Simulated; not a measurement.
Trial structure: C2H5ClSi2 (intended: SMILES [SiH3][SiH2]C#CCl), torsions set: H6-Si1-Si2-C3 = -120 deg.

```xyz
10

Si    -1.5520     0.7388     0.4614
Si     0.6729     0.6670     0.2894
C      1.1600    -0.8876    -0.5105
C      1.4815    -1.9202    -1.0418
Cl     1.9419    -3.4009    -1.8035
H     -2.0597     1.9084    -0.2709
H     -2.1248    -0.4872    -0.1137
H     -1.9301     0.8421     1.8786
H      1.2711     0.7372     1.6307
H      1.1392     1.8025    -0.5199
```
Charge 0, spin multiplicity 1.

**Question.** What does the optimisation end at, by PBE0/def2-TZVP, restricted?

**Answer.** After 9 energy evaluations the energy has fallen by 6.39 kcal/mol and the intended bonds are there. The end point (Cs): first-order saddle, 101i cm⁻¹. The set torsions now read -120°. The lowest imaginary mode moves mainly H6, H8, H7. The symmetry of the start probably held the run here.
Followed downhill from there, the structure relaxes by a further 1.06 kcal/mol and now the bonds are those of the previous point (now against before: another conformation, C–Si–Si–H torsions 60/180° against 0/120°). The end point (Cs): minimum. The set torsions now read -60°.

Final geometry:
Bonds (Å): Si1–Si2 2.343, Si1–H6 1.487, Si1–H7 1.487, Si1–H8 1.488, Si2–C3 1.820, Si2–H9 1.487, Si2–H10 1.487, C3–C4 1.210, C4–Cl5 1.623; angles (°): Si2–Si1–H6 110.1, Si2–Si1–H7 110.1, Si2–Si1–H8 109.8, H6–Si1–H7 109.1, H6–Si1–H8 108.9, H7–Si1–H8 108.9, Si1–Si2–C3 109.5, Si1–Si2–H9 110.5, Si1–Si2–H10 110.5, C3–Si2–H9 108.9, C3–Si2–H10 108.9, H9–Si2–H10 108.5, Si2–C3–C4 177.9, C3–C4–Cl5 179.6.

Bonds are judged by distance (1.2 times the sum of covalent radii, 1.32 for bridging hydrogen, 1.5 where pieces are held stiffly; atoms across a flat four-ring of two O, N, S or halogen bridges, and doubly bridged s-block atoms, are not joined).
